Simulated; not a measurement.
Correlation energies from several functionals, in hartree. Species: H 1s1; Rn [Rn]; Tl3+ [Xe] 4f14 5d10. All-electron calculation, non-relativistic Kohn-Sham, r2SCAN, spin-polarised, spherical densities, point nucleus; meta-GGA in the generalised Kohn-Sham scheme. Program: a radial shooting solver on a logarithmic mesh with Libxc functionals. Every spin shell is full or empty, so the densities are truly spherical. Functionals are evaluated on that one density, not self-consistently.

functional           H       Rn     Tl3+
PW92         -0.022090  -8.9915  -8.3088
VWN5         -0.022049  -9.0270  -8.3429
Wigner               0  -4.6461  -4.2513
PBE         -0.0058248  -5.3257  -4.8980
PBEsol      -0.0077917  -5.9537  -5.4730
P86         -0.0024891  -5.9846  -5.4920
PW91        -0.0064440  -5.7083  -5.2542
AM05         -0.019313  -8.4812  -7.8371
OP (B88)             0  -4.5785  -4.2404
TPSS                 0  -5.3234  -4.8956
SCAN                 0  -5.3419  -4.9018
r2SCAN               0  -5.3618  -4.9153
B95                  0  -6.6058  -6.0855
Tao-Mo               0  -5.2061  -4.7903

Timing: 3 timed runs behind this took 0.04 to 0.18 s of wall time each, on one thread (processor not recorded).
